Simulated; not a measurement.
System: CH₄O₂, net charge 0, singlet state. SMILES: OCO

Atoms: O1, C2, O3, H4, H5, H6, H7. Bonds: O1-C2, O1-H4, C2-O3, C2-H5, C2-H6, O3-H7.

Optimised bond lengths (Å) and angles (degrees) at several levels: HF/def2-TZVP with the program; PBE/def2-TZVP with the program; B3LYP-D3(BJ)/def2-TZVP with the program.

| coordinate | HF/def2-TZVP | PBE/def2-TZVP | B3LYP-D3(BJ)/def2-TZVP |
|---|---|---|---|
| O1-C2 | 1.384 | 1.414 | 1.406 |
| O1-H4 | 0.943 | 0.974 | 0.965 |
| C2-O3 | 1.384 | 1.414 | 1.406 |
| C2-H5 | 1.083 | 1.103 | 1.093 |
| C2-O1-H4 | 109.6 | 107.2 | 108.2 |
| O1-C2-O3 | 112.4 | 113.2 | 112.9 |
| O1-C2-H5 | 111.6 | 112.1 | 111.9 |
| O1-C2-H6 | 105.9 | 104.8 | 105.1 |
| H5-C2-H6 | 109.5 | 109.9 | 109.9 |
